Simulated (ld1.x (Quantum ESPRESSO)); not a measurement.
## PBE TM dataset for Nb, scalar-relativistic all-electron reference.

Nb, norm-conserving Troullier–Martins (Kleinman–Bylander form), made with ld1.x (Quantum ESPRESSO) 7.5 (PBE, scalar-relativistic). Core [Kr], reference 4d4.5 5s0.5 5p0. Waves: 5s (bound): rc 3.15 bohr; 5p (bound, empty): rc 4.20 bohr; 4d (bound): rc 2.35 bohr. Local part: the d channel. Core correction: none.

All-electron outer shells of the reference configuration (PBE, scalar-relativistic, ld1.x):

```json
{"shell": "4s", "level (eV)": "-57.41", "outermost node (bohr)": "0.53", "outermost maximum (bohr)": "1.04"}
{"shell": "4p", "level (eV)": "-33.59", "outermost node (bohr)": "0.54", "outermost maximum (bohr)": "1.12"}
{"shell": "5s", "level (eV)": "-3.70", "outermost node (bohr)": "1.41", "outermost maximum (bohr)": "3.12"}
{"shell": "4d", "level (eV)": "-2.41", "outermost node (bohr)": "0.55", "outermost maximum (bohr)": "1.51"}
{"shell": "5p", "level (eV)": "-0.98", "outermost node (bohr)": "1.64", "outermost maximum (bohr)": "4.42"}
```

Calculated quality:

```
Cutoffs needed      : 30 Ry and 35 Ry (the cutoffs (Ry, on a coarse ladder) from which the occupation-weighted sum of valence levels, in a spherical-Bessel basis at the reference potential, stays within 10 and 1 mRy of its value at 400 Ry)
Ghost test          : ghost states, extra bound levels that the all-electron valence spectrum of the same l lacks: s at -51.6 eV, p at -10.8 eV; a true bound ghost makes a file unfit for plane-wave use (spherical-Bessel basis up to 400 Ry, 20 bohr box)
Configuration tests : 1 of 7 tests not solved or not reliable; not counted: 4d3 5s1 5p1 (solver errors, printed error -2.2 eV)
```

Generation and tests took about 1.4 s on one core of a shared server CPU.
